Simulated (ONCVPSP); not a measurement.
## Configuration tests for U (Z = 92) (ONCV)

```json
{"Element": "U", "Generator": "ONCVPSP 4.0.1", "Type": "optimised norm-conserving Vanderbilt (ONCV)", "Functional": "PBE", "Relativity": "scalar-relativistic", "Frozen core": "[Xe] 4f14 5d10", "Valence charge": "14", "Reference configuration": "5f2.5 6s2 6p6 6d1.5 7s2", "Partial waves": "6s+7s: rc 2.65 bohr, ncon 4, nbas 9, qcut 3.7 1/bohr, 3 projectors, debl 3.7 Ha; 6p: rc 2.30 bohr, ncon 3, nbas 7, qcut 6.8 1/bohr, 2 projectors, debl 2.4 Ha; 6d: rc 4.00 bohr, ncon 4, nbas 8, qcut 4.6 1/bohr, 2 projectors, debl 0.6 Ha; 5f: rc 1.60 bohr, ncon 5, nbas 10, qcut 10.4 1/bohr, 2 projectors, debl 2.1 Ha", "Local potential": "polynomial inside 1.45 bohr (lpopt 5, dvloc0 4 Ha)", "Core correction": "Teter function, fcfact 3, rcfact 1.05"}
```

Energies are relative to the spin-unpolarised reference configuration 5f2.5 6s2 6p6 6d1.5 7s2; without spin polarisation the order of configurations can differ from experiment.

```csv
valence configuration,charge,ΔE all-electron (eV),error AE − PS (meV)
5f3 6s2 6p6 6d1 7s2,0,-0.798,-30
5f3 6s2 6p6 6d1 7s1,+1,5.909,-22
5f3 6s2 6p6 6d1 7s0,+2,17.957,-14
5f2 6s2 6p6 6d2 7s2,0,1.357,+19
```

Levels in the configuration 5f2 6s2 6p6 6d2 7s2:

```tsv
level	all-electron (eV)	pseudo (eV)
5f	-6.344	-6.356
6s	-50.630	-50.876
6p	-25.303	-25.285
6d	-3.102	-3.083
7s	-4.591	-4.607
```

Note: no bound ghost flagged; GHOST(+) flagged for s at 108.7 eV.

Timing: the ONCVPSP run behind this took 6.9 s on one thread (processor not recorded).
